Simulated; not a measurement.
Consider the hydrogenolysis of a Ge–C bond: `F/C=[CH]\[GeH2][F]` + H₂ → `[F][GeH3]` + `C=CF`.

Computed with an electronic-structure code on PBE0-D4/def2-TZVP structures; ΔE is electronic, products minus reactants. CCSD(T)/CBS adds triple-zeta CCSD(T) − MP2 to the extrapolated MP2 energy (def2 sets, frozen cores). This one scheme is used for every species. DFT in def2-TZVPP. B3LYP here is the variant with VWN-RPA as its local correlation; programs differ in this. For Ge outer-core shells are correlated without core-valence functions, which leaves a few kJ/mol of doubt a bond. Scalar relativity is left out up to krypton. One conformer a species, not always the lowest.

| level | ΔE (kJ/mol) | difference from CCSD(T)/CBS |
| --- | --- | --- |
| PBE-D4 | -17.8 | -0.5 |
| r2SCAN-D4 | -17.5 | -0.2 |
| ωB97X-V | -21.2 | -3.9 |
| ωB97M-V | -20.2 | -2.9 |
| PBE0 | -26.3 | -9.0 |
| B3LYP | -31.3 | -14.0 |
| HF/def2-TZVPP | -42.5 | -25.2 |
| SCS-MP2/def2-TZVPP | -17.0 | 0.3 |
| CCSD(T)/def2-TZVPP | -17.4 | -0.1 |
| HF/def2-QZVPP | -44.2 | -26.9 |
| CCSD(T)/CBS | -17.3 | 0 |

Largest T1 diagnostic among the species: 0.012.

The D4 term adds +9.4 kJ/mol with B3LYP and +5.1 kJ/mol with PBE0; it sums over pairs of atoms, weighted by their polarisabilities, and B3LYP, whose exchange is more repulsive, gets the larger term. In def2-TZVPP, CCSD(T) changes the Hartree–Fock value by +25.1 kJ/mol (the triples alone add +4.9 kJ/mol) and MP2 changes it by +32.0 kJ/mol.

CCSD(T)/CBS has its own doubt, a few kJ/mol and more with outer-core shells, so smaller differences from it don't rank the levels.

Wall-clock times of runs on species here (2 to 9 atoms): CCSD(T)/def2-QZVPP single point, 0.15 s on 2 threads; r2SCAN-D4/def2-TZVPP single point (4 runs), 0.2 to 4.7 s each on 2 to 4 threads; PBE0-D4/def2-TZVP relaxation (4 runs), 0.15 s to 3.6 min each on 2 to 4 threads; PBE0-D4/def2-TZVP vibrational analysis (3 runs), 0.15 to 36 s each on 2 threads. The processor was Arm Neoverse V1 (where recorded). Some hosts were shared, so the times are rough. The program was a development build.
